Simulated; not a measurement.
The same ligand exchange along the group F, Cl, Br.

Computed with an electronic-structure code on PBE0-D4/def2-TZVP structures; ΔE is electronic, products minus reactants. CCSD(T)/CBS is the MP2 limit (def2-TZVPP, def2-QZVPP) plus CCSD(T) − MP2 in def2-TZVPP, frozen cores. This one scheme is used for every species. DFT in def2-TZVPP. For Br outer-core shells are correlated without core-valence functions, which leaves a few kJ/mol of doubt a bond. Scalar relativity is left out up to krypton. One conformer a species, not always the lowest.

```tsv
reaction	r2SCAN-D4 (eV)	CCSD/CBS(def2) (eV)
`CCB(N)F` + H₂S → `CCB(N)S` + H–F	0.75	0.74
`CCB(N)Cl` + H₂S → `CCB(N)S` + HCl	0.26	0.28
`CCB(N)Br` + H₂S → `CCB(N)S` + HBr	0.18	0.24
```

Task: Give the CCSD(T)/CBS values in the same order. (An estimate is asked.)

Result: Computed: 0.68, 0.27, 0.23 eV.

Largest T1 diagnostic: 0.011, for `CCB(N)S`.

Wall-clock times of runs on species here: PBE0-D4/def2-TZVP vibrational analysis (8 runs), 1.2 s to 3.4 min each. They ran on 2 to 4 threads of various AMD EPYC and Arm Neoverse processors (where recorded). Some shared hosts; development build.
